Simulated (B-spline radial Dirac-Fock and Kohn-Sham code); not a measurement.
Calculated with a radial atomic solver, using multi-electron Dirac-Fock with separately optimised hole states, Breit and Lamb-shift corrections added in first order. Free neutral atoms.

Problem. Order these X-ray lines by photon energy, lowest first.
A. Rn Kβ2'
B. Th Kα2
C. At Kβ2'
D. Np Kβ3
E. Am Kβ2''
F. Rn Kα1

Solution. F (83780.4 eV), B (89949.7 eV), C (94960.8 eV), A (97594.1 eV), D (113291.7 eV), E (123520.4 eV).
